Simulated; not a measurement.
Consider the formal exchange of groups at the Si–N bond: `N[SiH]([SiH3])[SiH3]` + `CF` → `FC[SiH]([SiH3])[SiH3]` + NH₃.

Gas-phase electronic energies from the program, PBE0-D4/def2-TZVP geometries. CBS: MP2 limit from def2 TZ/QZ plus the TZ coupled-cluster correction, frozen cores. This one scheme is used for every species. DFT in def2-TZVPP. One conformer a species, not always the lowest.

`N[SiH]([SiH3])[SiH3]`:

Cartesian coordinates in Å:
```
N 1.240 -1.502 0.062
Si -0.066 -0.487 -0.440
Si -1.552 -0.250 1.352
Si 0.806 1.598 -1.047
H 1.042 -2.377 0.521
H 2.061 -1.582 -0.516
H -0.859 -0.993 -1.609
H -0.920 0.498 2.472
H -1.979 -1.583 1.864
H -2.765 0.490 0.907
H 1.886 1.444 -2.064
H 1.377 2.301 0.133
H -0.270 2.443 -1.634
```

`CF`:

```xyz
5

C    -0.010    0.059    0.012
F     0.206   -1.272   -0.263
H    -0.178    0.595   -0.925
H     0.868    0.465    0.519
H    -0.887    0.153    0.656
```

`FC[SiH]([SiH3])[SiH3]`:

Cartesian coordinates in Å:
```
F 1.725 -1.167 -1.232
C 0.352 -1.265 -1.433
Si -0.571 -0.140 -0.198
Si 0.038 2.095 -0.530
Si -0.126 -0.814 1.998
H 0.138 -0.977 -2.467
H 0.063 -2.313 -1.306
H -2.028 -0.305 -0.482
H -0.786 2.973 0.345
H 1.471 2.294 -0.191
H -0.181 2.492 -1.947
H 1.308 -0.598 2.323
H -0.955 -0.019 2.943
H -0.448 -2.256 2.178
```

NH₃:

```xyz
4

N    -0.275    0.057    0.018
H     0.019   -0.608    0.723
H    -0.033   -0.337   -0.882
H     0.289    0.888    0.141
```

CCSD(T)/CBS gives +0.57 eV.

Task: Another level gave +0.60 eV. Which?
A. HF/def2-TZVPP
B. PBE0-D4/def2-TZVPP
C. PBE-D4/def2-TZVPP
D. MP2/def2-TZVPP

Result: D. MP2/def2-TZVPP 0.60, PBE-D4 0.48, PBE0-D4 0.53, HF/def2-TZVPP 0.72 eV.

Largest T1 diagnostic among the species: 0.013.

In def2-TZVPP, CCSD(T) changes the Hartree–Fock value by −0.16 eV (the triples alone add −0.02 eV) and MP2 changes it by −0.12 eV. From PBE to PBE0 (25 % exact exchange), in def2-TZVPP and without D4, ΔE moves by +0.05 eV.

CCSD(T)/CBS has its own doubt, a few kJ/mol and more with outer-core shells, so smaller differences from it don't rank the levels.

Wall-clock times of runs on species here (4 to 14 atoms): PBE0-D4/def2-TZVPP single point (4 runs), 0.46 to 1.8 s each on 2 to 4 threads, plus one NVIDIA H100 GPU for one of the runs; PBE-D4/def2-TZVPP single point (4 runs), 0.7 to 1.8 s each on 2 to 4 threads, plus one NVIDIA H100 GPU for one of the runs; PBE0-D4/def2-TZVP relaxation (4 runs), 2.4 to 13 s each on 2 to 4 threads, plus one NVIDIA H100 GPU for one of the runs; PBE0-D4/def2-TZVP vibrational analysis (3 runs), 7.5 to 63 s each on 2 to 4 threads. They ran on AMD EPYC 7R13 or AMD EPYC 9R45 (where recorded). Some hosts and some GPUs were shared, so the times are rough. The program was a development build.
